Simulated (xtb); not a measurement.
xtb input (GFN1-xTB):

```bash
xtb mol.xyz --gfn 1 --sp --chrg 0 --uhf 1
```
mol.xyz:
```
5

C     -2.01841049    -0.14915554     0.27296694
C     -0.77198483     0.03139212     0.05420311
C      0.55209102     0.04112125    -0.07484739
C      1.76745567     0.06286254    -0.20057397
H      2.82509178     0.08267773    -0.31049218
```

Output:

```
           -------------------------------------------------
          |                Calculation Setup                |
           -------------------------------------------------

           -------------------------------------------------
          |                 G F N 1 - x T B                 |
           -------------------------------------------------

        Reference                      10.1021/acs.jctc.7b00118
      * Hamiltonian:
        H0-scaling (s, p, d)           1.850000    2.250000    2.000000
        zeta-weighting                 0.000000
      * Dispersion:
        s8                             2.400000
        a1                             0.630000
        a2                             5.000000
        s9                             0.000000
      * Repulsion:
        kExp                           1.500000
        rExp                           1.000000
      * Coulomb:
        alpha                          2.000000
        third order                    atomic
        anisotropic                    false
      * Halogen bond correction:
        rad-scale                      1.300000
        damping                        0.440000

          ...................................................
          :                      SETUP                      :
          :.................................................:
          :  # basis functions                  18          :
          :  # atomic orbitals                  18          :
          :  # shells                           10          :
          :  # electrons                        17          :
          :  # halogen bonds                     0          :
          :  max. iterations                   250          :
          :  Hamiltonian                  GFN1-xTB          :
          :  restarted?                      false          :
          :  GBSA solvation                  false          :
          :  PC potential                    false          :
          :  electronic temp.          300.0000000     K    :
          :  accuracy                    1.0000000          :
          :  -> integral cutoff          0.2500000E+02      :
          :  -> integral neglect         0.1000000E-07      :
          :  -> SCF convergence          0.1000000E-05 Eh   :
          :  -> wf. convergence          0.2000000E-04 e    :
          :  Broyden damping             0.4000000          :
          :  net charge                          0          :
          :  unpaired electrons                  1          :
          ...................................................

 iter      E             dE          RMSdq      gap      omega  full diag
   1     -8.9390974 -0.893910E+01  0.108E+01    4.09       0.0  T
   2     -8.9399490 -0.851557E-03  0.666E+00    4.02       1.0  T
   3     -8.8384688  0.101480E+00  0.361E+00    4.22       1.0  T
   4     -8.9387340 -0.100265E+00  0.741E-01    4.00       1.0  T
   5     -8.9417263 -0.299239E-02  0.229E-01    4.08       1.0  T
   6     -8.9418816 -0.155306E-03  0.153E-01    4.06       1.0  T
   7     -8.9419752 -0.935588E-04  0.651E-02    4.06       1.0  T
   8     -8.9420035 -0.282876E-04  0.259E-02    4.07       1.7  T
   9     -8.9420057 -0.219557E-05  0.128E-02    4.07       3.5  T
  10     -8.9420060 -0.344140E-06  0.294E-03    4.07      15.2  T
  11     -8.9420061 -0.250198E-07  0.894E-04    4.07      50.0  T
  12     -8.9420061 -0.374785E-08  0.223E-05    4.07    2002.5  T
  13     -8.9420061 -0.336797E-11  0.142E-07    4.07  100000.0  T

   *** convergence criteria satisfied after 13 iterations ***

         #    Occupation            Energy/Eh            Energy/eV
      -------------------------------------------------------------
         1        2.0000           -0.6534818             -17.7821
       ...           ...                  ...                  ...
         3        2.0000           -0.6040553             -16.4372
         4        2.0000           -0.5620213             -15.2934
         5        2.0000           -0.5090913             -13.8531
         6        2.0000           -0.5089641             -13.8496
         7        1.9950           -0.4372407             -11.8979
         8        1.9600           -0.4352285             -11.8432
         9        1.0449           -0.4293044             -11.6820 (HOMO)
        10                         -0.2799144              -7.6169 (LUMO)
        11                         -0.2794439              -7.6041
        12                         -0.1230456              -3.3482
        13                         -0.1201552              -3.2696
        14                         -0.1099729              -2.9925
       ...                                ...                  ...
        18                          1.4437174              39.2856
      -------------------------------------------------------------
                  HL-Gap            0.1493900 Eh            4.0651 eV
             Fermi-level           -0.3934088 Eh          -10.7052 eV

 SCC (total)                   0 d,  0 h,  0 min,  0.002 sec
 SCC setup                      ...        0 min,  0.000 sec (  2.141%)
 Dispersion                     ...        0 min,  0.000 sec (  0.938%)
 classical contributions        ...        0 min,  0.000 sec (  0.495%)
 integral evaluation            ...        0 min,  0.000 sec ( 20.313%)
 iterations                     ...        0 min,  0.001 sec ( 41.978%)
 molecular gradient             ...        0 min,  0.001 sec ( 30.791%)
 printout                       ...        0 min,  0.000 sec (  3.146%)

         :::::::::::::::::::::::::::::::::::::::::::::::::::::
         ::                     SUMMARY                     ::
         :::::::::::::::::::::::::::::::::::::::::::::::::::::
         :: total energy              -8.715435705163 Eh    ::
         :: gradient norm              0.151050087629 Eh/a0 ::
         :: HOMO-LUMO gap              4.065109388886 eV    ::
         ::.................................................::
         :: SCC energy                -8.942006058467 Eh    ::
         :: -> electrostatic           0.001281137039 Eh    ::
         :: repulsion energy           0.227850878087 Eh    ::
         :: dispersion energy         -0.001280524783 Eh    ::
         :: halogen bond corr.         0.000000000000 Eh    ::
         :: add. restraining           0.000000000000 Eh    ::
         :: total charge               0.000000000004 e     ::
         :::::::::::::::::::::::::::::::::::::::::::::::::::::

           -------------------------------------------------
          |                Property Printout                |
           -------------------------------------------------

    * Orbital Energies and Occupations

         #    Occupation            Energy/Eh            Energy/eV
      -------------------------------------------------------------
         1        2.0000           -0.6534818             -17.7821
         2        2.0000           -0.6371001             -17.3364
         3        2.0000           -0.6040553             -16.4372
         4        2.0000           -0.5620213             -15.2934
         5        2.0000           -0.5090913             -13.8531
         6        2.0000           -0.5089641             -13.8496
         7        1.9950           -0.4372407             -11.8979
         8        1.9600           -0.4352285             -11.8432
         9        1.0449           -0.4293044             -11.6820 (HOMO)
        10                         -0.2799144              -7.6169 (LUMO)
        11                         -0.2794439              -7.6041
        12                         -0.1230456              -3.3482
        13                         -0.1201552              -3.2696
Note: The following floating-point exceptions are signalling: IEEE_DENORMAL
normal termination of xtb
        14                         -0.1099729              -2.9925
        15                          0.1026204               2.7924
        16                          0.3508727               9.5477
        17                          0.9017091              24.5368
        18                          1.4437174              39.2856
      -------------------------------------------------------------
                  HL-Gap            0.1493900 Eh            4.0651 eV
             Fermi-level           -0.3934088 Eh          -10.7052 eV

  Mulliken/CM5 charges         n(s)   n(p)   n(d)
     1C    -0.04347 -0.04347   1.364  2.679  0.000
     2C    -0.00311 -0.00320   1.104  2.899  0.000
     3C     0.02884  0.02636   1.087  2.884  0.000
     4C    -0.05600 -0.10701   1.105  2.951  0.000
     5H     0.07373  0.12732   0.926  0.000  0.000

Wiberg/Mayer (AO) data.
largest (>0.10) Wiberg bond orders for each atom

 ---------------------------------------------------------------------------
     #   Z sym  total        # sym  WBO       # sym  WBO       # sym  WBO
 ---------------------------------------------------------------------------
     1   6 C    3.003 --     2 C    2.599     4 C    0.347
     2   6 C    3.935 --     1 C    2.599     3 C    1.313
     3   6 C    3.973 --     4 C    2.602     2 C    1.313
     4   6 C    3.944 --     3 C    2.602     5 H    0.979     1 C    0.347
     5   1 H    0.992 --     4 C    0.979
 ---------------------------------------------------------------------------

Topologies differ in total number of bonds
Writing topology from bond orders to xtbtopo.mol

 dipole moment from electron density (au)
     X       Y       Z
   0.5924   0.1776  -0.1560  total (Debye):    1.621

           -------------------------------------------------
          | TOTAL ENERGY               -8.715435705163 Eh   |
          | GRADIENT NORM               0.151050087629 Eh/α |
          | HOMO-LUMO GAP               4.065109388886 eV   |
           -------------------------------------------------

------------------------------------------------------------------------
------------------------------------------------------------------------
 total:
 SCF:
```
